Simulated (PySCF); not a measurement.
These compounds are isomers of formula C₇H₁₀.

A. SMILES C=CCC(=C)C=C
B. `CCCC1=CC1=C`
C. SMILES C1=C(C)CC(C)=C1
D. SMILES C=C[C@H](C)C#CC

Spectrum 1. ¹H NMR (300 MHz, computed): δ 6.22 (s, 2H), 2.64 (s, 2H), 2.17 (s, 6H). ¹³C{¹H} NMR (computed): δ 151.2 (C), 135.2 (CH), 51.1 (CH2), 19.6 (CH3).

Spectrum 2. ¹H NMR (300 MHz, computed): δ 7.70 (m, 1H), 3.89 (dd, J = 2.5, 1.6 Hz, 1H), 3.84 (t, J = 2.8 Hz, 1H), 2.51 (td, J = 7.3, 2.7 Hz, 2H), 1.79 (sext, J = 7.6 Hz, 2H), 1.17 (t, J = 7.8 Hz, 3H). ¹³C{¹H} NMR (computed): δ 156.0 (C), 133.0 (CH), 127.5 (C), 62.3 (CH2), 32.5 (CH2), 24.4 (CH2), 16.6 (CH3).

Spectrum 3. ¹H NMR (300 MHz, computed): δ 5.99 (m, 1H), 5.29 (m, 1H), 5.17 (m, 1H), 2.93 (m, 1H), 1.97 (s, 3H), 1.24 (d, 3H). ¹³C{¹H} NMR (computed): δ 151.3 (CH), 119.6 (CH2), 88.1 (C), 84.9 (C), 35.6 (CH), 25.2 (CH3), 4.8 (CH3).

Spectrum 4. ¹H NMR (300 MHz, computed): δ 6.54 (m, 1H), 5.98 (m, 1H), 5.74 (m, 1H), 5.50 (m, 1H), 5.50 (m, 1H), 5.38 (m, 1H), 5.36 (m, 1H), 5.25 (m, 1H), 3.20 (d, 2H). ¹³C{¹H} NMR (computed): δ 153.2 (C), 150.4 (CH), 145.6 (CH), 124.7 (CH2), 124.4 (CH2), 122.5 (CH2), 44.3 (CH2).

A single conformation, one averaged value for each set of equivalent atoms, no relativistic terms, isolated molecule. J couplings at B3LYP/pcJ-1 (spin–dipole term left out of most H,H and C,H couplings); coordinates at the GFN2-xTB level; σ from GIAO-PBE0/pcSseg-1; PySCF 2.14.0 with density-fitted response routines.

Shifts are taken against calculated references (same method and geometry level): ¹H and ¹³C vs TMS. Multiplet labels drop J under 1 Hz and among equivalent protons, and merge close values. Unscaled 3J(H,H) run several per cent high. Where no couplings were computed, multiplicities follow the n + 1 count of equivalent neighbours, and m marks all less simple cases (inequivalent or close neighbours, rings, F or P nearby). Shifts are as computed. Against solution values, carbons near 30 ppm lie about +3 ppm off and those near 130 ppm about +5 ppm. Of 1211 compounds with measured shifts, 218 miss one by over three times the rms of a fit or turn the order of signals round; such compounds aren't used in these exercises. Across acyclic CH2–CH2 and CH–CH2 bonds, 3J(H,H) assumes equally populated rotamers.

Q: Match each spectrum to its structure.

A: 1–C, 2–B, 3–D, 4–A.

- Spectrum 1 (C): 4 ¹³C signals; δC 151.2 is a fully substituted alkene carbon; δC 135.2 is an alkene CH.
- Spectrum 2 (B): 7 ¹³C signals; δC 156.0 is a fully substituted alkene carbon; δC 133.0 is an alkene CH.
- Spectrum 3 (D): 7 ¹³C signals; δC 151.3 is an alkene CH; δC 119.6 is a terminal =CH2 carbon.
- Spectrum 4 (A): 7 ¹³C signals; δC 153.2 is a fully substituted alkene carbon; δC 150.4 is an alkene CH.

Wall-clock times with 17 atoms in the input: PBE0/pcSseg-1 NMR shielding (4 runs), 15 to 38 s each; B3LYP/pcJ-1 indirect spin-spin coupling, 75 s. They ran on one thread of Intel Xeon Platinum 8175M or Intel Xeon Platinum 8488C (where recorded). This isn't a like-for-like benchmark. Some hosts were shared with other jobs, which can slow a run.
